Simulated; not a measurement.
Reaction (hydrogenolysis of the Sn–S bond): `C[S][SnH2][Cl]` + H₂ → `[Cl][SnH3]` + CH₃SH

Program: an electronic-structure code. Geometries: PBE0-D4/def2-TZVP. ΔE: electronic, gas phase. CBS: MP2 limit from def2 TZ/QZ plus the TZ coupled-cluster correction, frozen cores. This one scheme is used for every species. DFT in def2-TZVPP. B3LYP here is the variant with VWN-RPA as its local correlation; programs differ in this. def2 core potentials past Kr. For Sn outer-core shells are correlated without core-valence functions, which leaves a few kJ/mol of doubt a bond. Each species was taken in one conformer, which may not be the lowest.

`C[S][SnH2][Cl]`:

Cartesian coordinates in Å:
```
C 1.312 -0.666 0.693
S 0.715 -0.786 -1.021
Sn -1.309 0.435 -0.807
Cl -0.742 2.584 -0.075
H 1.458 0.373 0.984
H 0.633 -1.160 1.388
H 2.273 -1.179 0.717
H -2.055 0.584 -2.325
H -2.285 -0.185 0.444
```

H₂:

```xyz
2

H    -0.360   -0.097   -0.014
H     0.360    0.097    0.014
```

`[Cl][SnH3]`:

```xyz
5

Cl    1.014   -1.236    1.437
Sn   -0.087    0.106   -0.123
H     0.863    1.506   -0.294
H    -1.620    0.431    0.535
H    -0.169   -0.808   -1.555
```

CH₃SH:

Cartesian coordinates in Å:
```
C -0.303 0.216 -0.321
S 0.378 -0.123 1.317
H 0.446 0.650 -0.983
H -1.100 0.944 -0.174
H -0.730 -0.680 -0.770
H 1.309 -1.008 0.930
```

CCSD(T)/CBS gives +12.0 kcal/mol.

(1) Another level gave +9.6 kcal/mol. Which?
A. CCSD/def2-TZVPP
B. B3LYP-D4/def2-TZVPP
C. BLYP-D4/def2-TZVPP
D. ωB97M-V/def2-TZVPP

Largest T1 diagnostic among the species: 0.012.

Answers

(1) D. ωB97M-V 9.6, CCSD/def2-TZVPP 7.8, B3LYP-D4 10.9, BLYP-D4 12.3 kcal/mol.

The D4 term adds +3.4 kcal/mol with B3LYP and +1.9 kcal/mol with PBE0; it sums over pairs of atoms, weighted by their polarisabilities, and B3LYP, whose exchange is more repulsive, gets the larger term. At CCSD(T), def2-SVP lies −4.6 kcal/mol from the extrapolated value and def2-TZVPP −2.6 kcal/mol.

CCSD(T)/CBS has its own doubt, a few kJ/mol and more with outer-core shells, so smaller differences from it don't rank the levels.

Wall times of runs on species here (2 to 9 atoms): CCSD(T)/def2-SVP single point (4 runs), 0.1 to 9.5 s each; B3LYP-D4/def2-TZVPP single point (4 runs), 0.1 to 9.5 s each; wB97M-V/def2-TZVPP single point (4 runs), 0.15 to 21 s each; PBE0-D4/def2-TZVP vibrational analysis (4 runs), 0.15 s to 5.9 min each. They ran on 2 to 4 threads of Intel Xeon 6975P-C (where recorded). Some hosts were shared, so the times are rough. The program was a development build.
